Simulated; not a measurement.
Program: an electronic-structure code. Geometries: PBE0-D4/def2-TZVP. ΔE: electronic, gas phase. CCSD(T)/CBS adds triple-zeta CCSD(T) − MP2 to the extrapolated MP2 energy (def2 sets, frozen cores). This one scheme is used for every species. Functionals use def2-TZVPP. One conformer a species, not always the lowest.

`C[CH2][AlH][CH]=N` + H–F → `N=[CH][AlH][F]` + `CC`  (ligand exchange at the Al–C bond)

```
         level  ΔE (kJ/mol)
        PBE-D4       -198.6
       r2SCAN0       -212.3
 CCSD/def2-SVP       -221.7
MP2/def2-QZVPP       -206.7
```

(1) What does CCSD(T)/CBS give? (An estimate is asked.)

Largest T1 diagnostic among the species: 0.013.

## Answers

(1) The program gave: -205.1 kJ/mol. The listed levels differ from it by 6.5, -7.2, -16.6, -1.6 kJ/mol.

Leaving LDA and LC-ωPBE aside and taking each functional with its dispersion term where it has one, the values, not all of them listed here, spread over 21.9 kJ/mol, from B2PLYP to revPBE-D4. LDA lies +7.5 kJ/mol from PBE without D4. The D4 term adds +9.3 kJ/mol with B3LYP and +5.5 kJ/mol with PBE0; it sums over pairs of atoms, weighted by their polarisabilities, and B3LYP, whose exchange is more repulsive, gets the larger term. At CCSD(T), def2-SVP lies −14.2 kJ/mol from the extrapolated value and def2-TZVPP −0.9 kJ/mol.

CCSD(T)/CBS has its own doubt, a few kJ/mol and more with outer-core shells, so smaller differences from it don't rank the levels.

B3LYP here is the variant with VWN-RPA as its local correlation; programs differ in this.

Wall-clock times of runs on species here (2 to 13 atoms): revPBE-D4/def2-TZVPP single point (4 runs), 0.15 to 2.9 s each on 2 to 4 threads; CCSD(T)/def2-QZVPP single point (2 runs), 0.75 s to 4.8 min each on 2 threads. They ran on AMD EPYC 9R45 or Intel Xeon at 2.5 GHz (where recorded). Some hosts were shared with other jobs. The program was a development build.
